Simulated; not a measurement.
Reactions of `[OH][Al]([OH])[SeH]`.

Gas-phase electronic energies from the program, PBE0-D4/def2-TZVP geometries. CCSD(T)/CBS adds triple-zeta CCSD(T) − MP2 to the extrapolated MP2 energy (def2 sets, frozen cores). This one scheme is used for every species. For Ge, Se outer-core shells are correlated without core-valence functions, which leaves a few kJ/mol of doubt a bond. Scalar relativity is left out up to krypton. Each species was taken in one conformer, which may not be the lowest.

Problem. Order these by ΔE at CCSD(T)/CBS, lowest first. (Best estimate.)
A. `[OH][Al]([OH])[SeH]` + CH₃OH → `C[O][Al]([OH])[OH]` + H₂Se
B. `[OH][Al]([OH])[SeH]` + `[CH3][GeH3]` → `[CH3][GeH2][SeH]` + `[OH][AlH][OH]`
C. `[OH][Al]([OH])[SeH]` + H–F → `[OH][Al]([OH])[F]` + H₂Se
D. `[OH][Al]([OH])[SeH]` + `C[SiH2]N` → `C[SiH](N)[SeH]` + `[OH][AlH][OH]`

Solution. C (-15.1 kcal/mol), A (-3.4 kcal/mol), D (+9.5 kcal/mol), B (+12.7 kcal/mol).

Largest T1 diagnostic: 0.012, for `[OH][AlH][OH]`.

Wall-clock times of runs on species here: PBE0-D4/def2-TZVP vibrational analysis (10 runs), 1.2 s to 1.9 min each. They ran on 2 to 4 threads of various AMD EPYC, Arm Neoverse and Intel Xeon processors (where recorded). Some shared hosts; development build.
